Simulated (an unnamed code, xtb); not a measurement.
Final energies of C2H8F2Si2 (drawn as C[SiH2][Si@@H](F)CF), multiplicity 1 in kcal/mol relative to the start "torsions set: C1-Si2-Si3-F4 = 120 deg, Si2-Si3-C5-F6 = 60 deg, H7-C1-Si2-Si3 = -120 deg", each level at its own relaxed geometry (xtb for GFN2-xTB, else the unnamed code in def2-TZVP; the unnamed code runs restricted). A star marks a level that ends at another structure (bonds, symmetry or shape) than PBE0. These are local relaxations, not a global search.

The structure taken as zero, at PBE0/def2-TZVP:

```xyz
14

C     -1.0412     1.8676    -0.4975
Si     0.1904     0.6713    -1.2527
Si     0.1398    -1.4016    -0.1490
F      1.1060    -2.4643    -0.8777
C      0.7644    -1.2562     1.6368
F      0.0279    -0.2545     2.2727
H     -0.9953     2.8341    -1.0040
H     -0.8268     2.0207     0.5619
H     -2.0602     1.4848    -0.5862
H      1.5761     1.2136    -1.1614
H     -0.1104     0.4391    -2.6939
H     -1.2284    -1.9884    -0.1267
H      0.6342    -2.1851     2.2008
H      1.8232    -0.9812     1.6770
```
Charge 0, spin multiplicity 1.

Some of these ends are very flat (a mode under 20 cm⁻¹), so their symmetry is not resolved and earns no star.

```json
[
 {"start": "torsions set: C1-Si2-Si3-F4 = 120 deg, Si2-Si3-C5-F6 = -120 deg, H7-C1-Si2-Si3 = 180 deg", "ends at PBE0 as": "same bonds (C1); against the zero: another conformation, C–Si–Si–F torsions 53° against 175°", "GFN2-xTB": "0.8*", "PBE": "-0.1", "PBE0": "0.1"},
 {"start": "torsions set: C1-Si2-Si3-F4 = 120 deg, Si2-Si3-C5-F6 = 60 deg, H7-C1-Si2-Si3 = -120 deg", "ends at PBE0 as": "same bonds (C1)", "GFN2-xTB": "0.0", "PBE": "0.0", "PBE0": "0.0"}
]
```

* torsions set: C1-Si2-Si3-F4 = 120 deg, Si2-Si3-C5-F6 = -120 deg, H7-C1-Si2-Si3 = 180 deg, GFN2-xTB: same bonds (C1); against PBE0: sorted bond angles differing by up to 11°; F–C–Si–Si torsions 19° against 172°.

torsions set: C1-Si2-Si3-F4 = 120 deg, Si2-Si3-C5-F6 = -120 deg, H7-C1-Si2-Si3 = 180 deg at PBE0: On the way the run lingered on a plateau 4.21 kcal/mol above its end.
torsions set: C1-Si2-Si3-F4 = 120 deg, Si2-Si3-C5-F6 = 60 deg, H7-C1-Si2-Si3 = -120 deg at PBE0: On the way the run lingered on a plateau 2.33 kcal/mol above its end.
